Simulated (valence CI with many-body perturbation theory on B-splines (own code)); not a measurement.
**Ts XXXVI: one-electron terms**

Method: configuration interaction combined with many-body perturbation theory (CI+MBPT): four valence electrons over a frozen Dirac-Fock core [Xe] 4f14 5d10, radial functions for each j: 7 s, 7 p, 7 d, 7 f, 4 g, 2 h, with the one-electron correlation potential Σ1, the two-electron term Σ2, the three-electron term Σ3, Breit, model QED; selected CI, second order for the rest, scaled by the run's own slope (own B-spline code, finite nucleus).

The last digits are not significant, and no measured levels were compared; by estimate large intervals hold to a few tenths of a per cent, small ones and those within an open d or f shell to about a per cent. The start configuration was taken from a lighter ion of the sequence.

These are the spectroscopic orbitals of the CI (the correlating ones are not listed), shaped by the core and the other valence electrons. h is the expectation value of the core's Dirac-Fock operator, without the valence repulsion; Σ1 is computed up to l = 3 at one energy for each symmetry, that of its lowest orbital but kept below the first core excitation, so for empty shells it is not the orbital's own correlation shift; Breit and QED include the response of the core.

| Orbital | h (hartree) | Σ1 (cm⁻¹) | Breit (cm⁻¹) | QED (cm⁻¹) | ⟨r⟩ (bohr) |
| --- | --- | --- | --- | --- | --- |
| 6s1/2 | -43.064 | -29054 | 10458 | 7360 | 0.7104 |
| 7s1/2 | -27.74 | -9775 | 5236 | 3678 | 1.102 |
| 8s1/2 | -19.461 | -4810 | 2948 | 2111 | 1.575 |
| 6p1/2 | -40.865 | -31264 | 15864 | 1688 | 0.7277 |
| 7p1/2 | -26.571 | -10356 | 8098 | 865 | 1.129 |
| 8p1/2 | -18.759 | -5111 | 4524 | 505 | 1.612 |
| 6p3/2 | -35.984 | -22573 | 5357 | 1646 | 0.8335 |
| 7p3/2 | -24.035 | -8637 | 2961 | 914 | 1.251 |
| 8p3/2 | -17.247 | -4448 | 2188 | 551 | 1.757 |
| 6d3/2 | -32.687 | -18386 | 4512 | -291 | 0.8730 |
| 7d3/2 | -22.186 | -7822 | 2549 | -155 | 1.313 |
| 8d3/2 | -16.108 | -4257 | 1581 | -93.3 | 1.838 |
| 6d5/2 | -31.905 | -16603 | 2842 | -29.0 | 0.8970 |
| 7d5/2 | -21.756 | -7273 | 1630 | -10.3 | 1.341 |
| 8d5/2 | -15.843 | -4010 | 1055 | -4.6 | 1.870 |
| 5f5/2 | -44.475 | -26664 | 2547 | -1190 | 0.5347 |
| 6f5/2 | -27.88 | -13886 | 1337 | -443 | 0.9493 |
| 5f7/2 | -44.002 | -25130 | 323 | -829 | 0.5430 |
| 6f7/2 | -27.654 | -13679 | 417 | -297 | 0.9584 |
| 5g7/2 | -35.101 |  | -1320 | -605 | 0.5636 |
| 5g9/2 | -35.02 |  | -2275 | -506 | 0.5670 |

Among the shells of the start configuration 5f2 6s2, Σ1 is largest in size for 6s1/2, where it is 0.31 % of h.

Lowest root of each symmetry, sizes in configuration state functions:

```
 J  Parity  Roots  Reference  Variational  Second order  Change by selected CI (cm⁻¹)  Change by second order (cm⁻¹)
 0    even      8         37         9439         58279                        -10531                             -2
 1    even      9         74        20884        189598                         -6683                             -3
 2    even     20        127        30851        291370                         -8038                             -6
 3    even     15        131        27189        340347                         -7034                            -10
 4    even     22        144        28800        369419                         -6470                            -14
 5    even     16        117        27250        355835                         -5491                             -7
 6    even     15         98        28193        315403                         -5884                             -6
 7    even      8         63        20909        200319                         -5721                             -4
 8    even      7         44        13497        121996                         -5734                             -4
 9    even      2         21         7828         92442                         -5476                             -5
10    even      2         10         5284         63112                         -5748                             -4
 0     odd      2         25         6413         62389                         -8881                             -5
 1     odd      8         73        20790        176712                         -8469                             -8
 2     odd     13        110        30554        261566                         -9131                             -9
 3     odd     14        129        31998        300855                        -10159                            -20
 4     odd     14        131        31455        333404                         -6396                            -17
 5     odd     12        119        31616        319457                         -7814                            -12
 6     odd      8         96        27692        310224                         -6716                             -8
 7     odd      6         72        21986        254832                         -7386                             -9
 8     odd      4         51        15637        194158                         -7928                            -10
 9     odd      1         32         7708        112328                         -8164                            -10
```

Time and hardware: the run behind this took 3.9 min of wall time on one thread of Intel Xeon at 2.3 GHz. The host was shared with other jobs.
